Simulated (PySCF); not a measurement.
Ground-state electric properties of a mixed set of molecules.

All values: B3LYP/def2-SVPD (PySCF) at GFN2-xTB geometries, gas phase, one conformer each. Core orbitals are frozen in the response; Δα² is half the sum of the squared differences of the principal polarisabilities.

Question: Rank by HOMO–LUMO gap, lowest first.
A. `C[SiH2]C#P`
B. `[SiH3]P1CCSCC1`
C. `CC(C)CC#P`

Answer: A (5.76 eV), C (6.00 eV), B (6.20 eV).

Question: Rank by polarisability anisotropy Δα, highest first.
A. `C[SiH2]C#P`
B. `[SiH3:1][P:2]1[CH2:3][CH2:4][S:5][CH2:6][CH2:7]1` with Si1–P2–C3–C4 164°, P2–C3–C4–S5 -72°, C3–C4–S5–C6 63°, C4–S5–C6–C7 -63°
C. `[CH3:1][CH:2]([CH3:3])[CH2:4][C:5]#[P:6]` with C1–C2–C4–C5 65°
D. `[CH3:1][C:2]1=[CH:3][PH:4][CH2:5][CH2:6]1` with C2–C3–P4–C5 12°, C3–P4–C5–C6 -21°, P4–C5–C6–C2 26°, C1–C2–C6–C5 162°
E. `[CH3:1][CH2:2][C@H:3]([CH3:4])[C:5]#[P:6]` with C1–C2–C3–C4 -174°

Answer: C (6.76 Å³), A (6.54 Å³), B (5.87 Å³), E (5.40 Å³), D (4.62 Å³).

All values together:

```csv
SMILES,formula,μ (D),HOMO (eV),LUMO (eV),α (Å³),Δα (Å³),electrons,α per electron (Å³)
CC(C)CC#P,C5H9P,1.64,-7.12,-1.11,12.83,6.76,54,0.238
CC[C@H](C)C#P,C5H9P,1.58,-7.13,-1.12,12.78,5.40,54,0.237
[SiH3]P1CCSCC1,C4H11PSSi,0.70,-6.21,-0.01,17.99,5.87,80,0.225
C[SiH2]C#P,C2H5PSi,0.83,-7.55,-1.79,11.42,6.54,46,0.248
CC1=CPCC1,C5H9P,1.93,-6.30,-0.19,12.33,4.62,54,0.228
CN[SiH](P)P,CH9NP2Si,0.64,-6.48,-0.30,15.48,4.68,66,0.235
```

Conformers: `[CH3:1][CH:2]([CH3:3])[CH2:4][C:5]#[P:6]` with C1–C2–C4–C5 65°; `[CH3:1][CH2:2][C@H:3]([CH3:4])[C:5]#[P:6]` with C1–C2–C3–C4 -174°; `[SiH3:1][P:2]1[CH2:3][CH2:4][S:5][CH2:6][CH2:7]1` with Si1–P2–C3–C4 164°, P2–C3–C4–S5 -72°, C3–C4–S5–C6 63°, C4–S5–C6–C7 -63°; `[CH3:1][C:2]1=[CH:3][PH:4][CH2:5][CH2:6]1` with C2–C3–P4–C5 12°, C3–P4–C5–C6 -21°, P4–C5–C6–C2 26°, C1–C2–C6–C5 162°; `[CH3:1][NH:2][SiH:3]([PH2:4])[PH2:5]` with C1–N2–Si3–P4 -42°, N2–Si3–P4–H -81° and -173°, N2–Si3–P5–H -84° and -177°.

Question: How closely does the mean polarisability follow the number of electrons in this set?

Answer: The correlation coefficient is 0.99; α per electron runs from 0.225 to 0.248 Å³.

Time and hardware: 6 timed runs behind this (TDDFT B3LYP/def2-SVPD; inputs of 9 to 18 atoms) needed 7.1 s to 1.9 min of wall time each (median 69 s), on one thread of Intel Xeon 6975P-C or Intel Xeon at 2.5 GHz (where recorded). Some hosts were shared, so the times are rough.
